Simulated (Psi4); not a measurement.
The aim was a calculation of I3Sb, triplet (typed; the unrestricted solution is spin-contaminated), at the geometry of the source list (a higher spin typed on purpose: for a closed-shell molecule this is an excited state) (core potentials on I, Sb) with HF/def2-SVP (Psi4).

Here is a job for Psi4.
```
memory 20 MB

molecule {
0 3
Sb    0.00070000    0.00200000    0.99470000
I    -1.87070000   -1.50500000   -0.33200000
I    -0.36780000    2.37070000   -0.33110000
I     2.23790000   -0.86770000   -0.33160000
}

set {
  basis def2-svp
  reference uhf
}

energy('scf')
print_variables()
```

It wrote (shortened):

```
Traceback (most recent call last):
  File "psi4", line 357, in <module>
  File "site-packages/psi4/driver/inputparser.py", line 702, in process_input
  File "__init__.py", line 208, in sub
  File "site-packages/psi4/driver/inputparser.py", line 258, in process_memory_command
  File "site-packages/psi4/driver/p4util/util.py", line 215, in set_memory
psi4.driver.p4util.exceptions.ValidationError: set_memory(): Requested 19.1 MiB (20.0 MB); minimum 250 MiB (263 MB). Please, sir, I want some more.
```

### Question
What went wrong, and how is it mended?

### Answer
The memory is far too small. The program stops before any SCF cycle: `psi4.driver.p4util.exceptions.ValidationError: set_memory(): Requested 19.1 MiB (20.0 MB); minimum 250 MiB (263 MB). Please, sir, I want some more.`. Mend: memory 2 GB.
```diff
-memory 20 MB
+memory 2 GB
```
The mended run converges to -1129.20583 Eh.
